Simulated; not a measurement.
Reactions of C$_{2}$H$_{2}$FGaS, SMILES `C#C[S][GaH][F]`.

Calculated with an electronic-structure code (gas phase, PBE0-D4/def2-TZVP geometries, no zero-point term in ΔE). CBS: MP2 limit from def2 TZ/QZ plus the TZ coupled-cluster correction, frozen cores. This one scheme is used for every species, atoms too. For atomizations the MP2-based limit and the directly extrapolated one differ by several kJ/mol either way, and by 10 to 25 for some Ge, Se and Sn compounds, so smaller differences from it don't rank the levels. DFT in def2-TZVPP. Open shells (•) are unrestricted, without spin–orbit coupling. Spin–orbit coupling would lower the free atoms: a little for C, F, S; clearly for Ga. Bonds to Ga, Ge, Se are less sure, by a few kJ/mol each and by 10 to 20 or more in all where they break to atoms, as the def2 sets lack core-valence functions. Scalar relativity is left out up to krypton. One conformer a species, not always the lowest.

```csv
reaction,r2SCAN-D4 (kJ/mol),CCSD(T)/CBS(def2) (kJ/mol)
`C#C[S][GaH][F]` + H₂O → `[OH][GaH][F]` + `C#CS`,30,31
`C#C[S][GaH][F]` + silanol → `[F][GaH][O][SiH3]` + `C#CS`,13,9
`C#C[S][GaH][F]` + `[SiH3]S` → `C#C[SiH2]S` + `[F][GaH][SH]`,-79,-88
`C#C[S][GaH][F]` → 2 C• + F• + Ga• + 2 H• + S•,2621,2599
`C#C[S][GaH][F]` + H₂S → `[F][GaH][SH]` + `C#CS`,-6,-6
`C#C[S][GaH][F]` + `N[CH2][GaH2]` → `[F][GaH][GaH2]` + `C#CSCN`,32,42
`C#C[S][GaH][F]` + `C=CC(=O)O` → `C#COC(=O)C=C` + `[F][GaH][SH]`,69,72
`C#C[S][GaH][F]` + `[OH][GeH3]` → `[F][GaH][O][GeH3]` + `C#CS`,15,10
`C#C[S][GaH][F]` + H₂Se → `[F][GaH][SeH]` + `C#CS`,-17,-19
`C#C[S][GaH][F]` + `CC(C)N` → `CC(C)[NH][GaH][F]` + `C#CS`,44,36
```

Largest T1 diagnostic: 0.015, for `C#COC(=O)C=C`.

Wall-clock times of runs on species here (3 to 15 atoms): PBE0-D4/def2-TZVPP single point (21 runs), 0.2 to 12 s each on 2 to 4 threads, plus one NVIDIA H100 GPU for one of the runs; PBE0-D4/def2-TZVP vibrational analysis (19 runs), 0.8 s to 2.4 min each on 2 to 4 threads, plus one NVIDIA H100 GPU for one of the runs. They ran on various AMD EPYC, Arm Neoverse and Intel Xeon processors (where recorded). Some hosts and some GPUs were shared, so the times are rough. The program was a development build.
